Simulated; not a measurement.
**One molecule, several partners**

Cl⁻ beside different partners, each pair relaxed from a docking trial to one local arrangement, named by its closest contact against the van der Waals radii; a more strongly bound one may exist. Pairs that react, share a proton or have a doubtful reference are left out. Counterpoise interaction energies from the frozen fragments; negative means bound. Gas-phase electronic energies, without zero-point energy, by CCSD(T) at an estimated basis limit (MP2 extrapolated from triple and quadruple zeta, plus CCSD(T) − MP2 in triple zeta); the program, def2-TZVPPD and QZVPPD, frozen cores, on PBE0-D4/def2-TZVP (TZVPD for anions) structures. Extrapolation: Hartree–Fock as exp(−7.88 √X), correlation as X^−2.97.

| partner | closest contact, atom of Cl⁻ first (Å) | interaction energy (kcal/mol) |
| --- | --- | --- |
| H₂ | Cl···H 2.58 | -2.44 |
| C₅H₁₂ (SMILES CC(C)(C)C) | Cl···H 2.75 | -8.32 |
| CH₄ | Cl···H 2.62 | -3.06 |
| CH₃F (SMILES CF) | Cl···C 3.21 | -9.73 |
| GeH₄ | Cl···Ge 3.07 | ? |
| SiH₄ | Cl···H 2.47 | -4.06 |

(1) What is the interaction energy with GeH₄? (Judge from chemistry; the value comes from the calculation.)

(2) Which of these pairs would not bind at these structures without electron correlation? (A judgement: the text doesn't fix the answer.)

The T1 diagnostic stays at or below 0.012. The filled d shells of Ge are correlated in sets not built for that, so values that involve them are less sure.

For scale, one of the runs: CCSD(T)/def2-TZVPPD, 440 basis functions, launched by `dft run in.yaml --threads 2 --pin off --events-out ev --progress --plain --max-ram 22528MiB --backend cuda --devices 0, --max-vram 18GiB`. Hardware: 2 CPU threads of an AMD EPYC 7R13 and a share of one NVIDIA H100, shared host. Wall time 21 s; peak host memory 2.3 GiB.

## Answers

(1) The calculation gives: -9.39 kcal/mol. It counts from the two fragments frozen as in the pair.

(2) Computed: None: Hartree–Fock already binds all of them.
